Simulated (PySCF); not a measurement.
Species: C6H7N.
Bonds: C1–C2, C2–C3 (aromatic), C3–C4 (aromatic), C4–C5 (aromatic), C5–N6 (aromatic), N6–C7 (aromatic), C2–C7 (aromatic). Hydrogens: H8, H9, H10 on C1; H11 on C3; H12 on C4; H13 on C5; H14 on C7.

The closed-shell ground state was solved at several levels (PySCF, density fitting, gas phase, non-relativistic). Isolated species at its PBE0-D3(BJ)/def2-TZVP geometry, gas phase.

```tsv
level	basis functions	total energy (Eh)	HOMO (eV)	LUMO (eV)	gap (eV)	dipole (D)
wB97X-D/pcSseg-2	350	-287.6004	-9.10	0.96	10.06	2.55
B97-2/pcSseg-2	350	-287.5988	-7.04	-0.84	6.20	2.50
PBE0/pcSseg-2	350	-287.3589	-7.32	-0.80	6.52	2.52
```

(1) What might KT3/pcSseg-2 (350 basis functions) give for the same quantities?

(2) Over all these levels, which gives the widest orbital gap and which the narrowest?

(3) In the pcSseg-2 basis, how does the gap go with the fixed share of exact exchange?

(4) How far do the dipole and the HOMO energy spread over the levels?

Results:

(1) Total energy -292.3731 Eh, HOMO -5.98 eV, LUMO -1.66 eV, gap 4.32 eV, dipole 2.39 D.

(2) wB97X-D/pcSseg-2 (range-separated hybrid) has the widest, 10.06 eV, and KT3/pcSseg-2 (GGA) the narrowest, 4.32 eV. From the narrowest to the widest the HOMO moves by -3.12 eV and the LUMO by +2.62 eV.

(3) KT3 (0 %) 4.32 eV; B97-2 (21 %) 6.20 eV; PBE0 (25 %) 6.52 eV. Each rise in the share widens the gap here.

(4) The dipole runs from 2.39 to 2.55 D (mean 2.49 D) and the HOMO from -9.10 to -5.98 eV.

The pairwise dispersion term of wB97X-D wasn't added to the energies; at a given geometry it leaves orbitals and properties as they are.

Wall times with 14 atoms in the input: B97-2/pcSseg-2 NMR shielding, 38 s; PBE0/pcSseg-2 NMR shielding, 42 s; wB97X-D/pcSseg-2 NMR shielding, 50 s; KT3/pcSseg-2 NMR shielding, 53 s. They ran on one thread of Intel Xeon 6975P-C. Each time covers all that its run computed. The hosts were shared with other jobs, which can slow a run.
